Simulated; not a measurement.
Q: Charge is removed step by step from the 4d up level of Nb3+, starting from [Kr] 4d(up 2, down 0). Level of theory: scalar-relativistic Kohn-Sham, SCAN, spin-polarised, spherical densities, finite nucleus; meta-GGA in the generalised Kohn-Sham scheme; Fermi nuclear charge, rms radius 4.324 fm (a radial shooting solver on a logarithmic mesh with Libxc functionals). At the starting occupation the eigenvalue is -31.203 eV. Estimate the energy to remove one whole electron from this level, the eigenvalue at the end, and how far E(n) bends from a straight line.

A: Delta-SCF 37.270 eV; final eigenvalue -43.497 eV; the deviation from the straight line is -1.538 eV at 0.5 electron removed, the largest on the grid computed. Slater's transition state (half an electron removed) gives 37.237 eV. Integrating minus the eigenvalue over the occupation (Janak's theorem) gives 37.274 eV. In this scalar-relativistic scheme the density is built from large components alone, so the theorem holds only approximately. The mean slope of the eigenvalue, de/dn, is 12.3 eV per electron. Ionisation energy of Nb3+ in the NIST Atomic Spectra Database: 37.61 eV (measured).

Timing: 11 timed runs behind this took 0.19 to 0.2 s of wall time each (median 0.19 s), on one thread (processor not recorded).
